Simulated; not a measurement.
Species: P III. Configuration: [Ne] 3s2 4f1 (not the ground configuration). All-electron calculation, scalar-relativistic Kohn-Sham, LDA (Slater exchange, Perdew-Wang correlation), spin-polarised, spherical densities, finite nucleus; open shells are filled with parallel spins first; Fermi nuclear charge, rms radius 3.1889 fm. Program: a radial shooting solver on a logarithmic mesh with Libxc functionals.

Unscreened Slater integrals over Kohn-Sham orbitals (eV). They are taken over the spin-up orbitals. Empty in this configuration: 3p.

\begin{tabular}{lr}
integral & value \\ \hline
F0(4f,4f) & 4.3720 \\
F2(4f,4f) & 2.4061 \\
F4(4f,4f) & 1.5969 \\
F6(4f,4f) & 1.1781 \\
F0(4f,3s) & 5.4785 \\
G3(4f,3s) & 0.26633 \\
F0(4f,2p) & 5.5051 \\
F2(4f,2p) & 0.10705 \\
G2(4f,2p) & 0.0025857 \\
G4(4f,2p) & 0.0016509 \\
F0(4f,2s) & 5.5051 \\
G3(4f,2s) & 0.0018464 \\
F0(4f,3p) & 5.4615 \\
F2(4f,3p) & 1.1861 \\
G2(4f,3p) & 0.48839 \\
G4(4f,3p) & 0.31905 \\
F0(3s,3s) & 14.597 \\
F0(3s,2p) & 19.326 \\
G1(3s,2p) & 1.5519 \\
F0(3s,2s) & 19.159 \\
G0(3s,2s) & 1.2360 \\
F0(3s,3p) & 13.842 \\
G1(3s,3p) & 9.2390 \\
F0(2p,2p) & 51.706 \\
F2(2p,2p) & 23.810 \\
F0(2p,2s) & 49.119 \\
G1(2p,2s) & 29.157 \\
F0(2p,3p) & 17.884 \\
F2(2p,3p) & 3.2386 \\
G0(2p,3p) & 1.3638 \\
G2(2p,3p) & 1.3517 \\
F0(2s,2s) & 47.420 \\
F0(2s,3p) & 17.671 \\
G1(2s,3p) & 1.0545 \\
F0(3p,3p) & 13.200 \\
F2(3p,3p) & 6.7413 \\
\end{tabular}

Derived for the open shells (J is the average intra-shell exchange parameter used in DFT+U). 4f: F4/F2 = 0.664, F6/F2 = 0.490, J = (286 F2 + 195 F4 + 250 F6)/6435 = 0.2011 eV.

Cost: the calculation behind this needed 0.08 s (wall time) on one thread (processor not recorded).
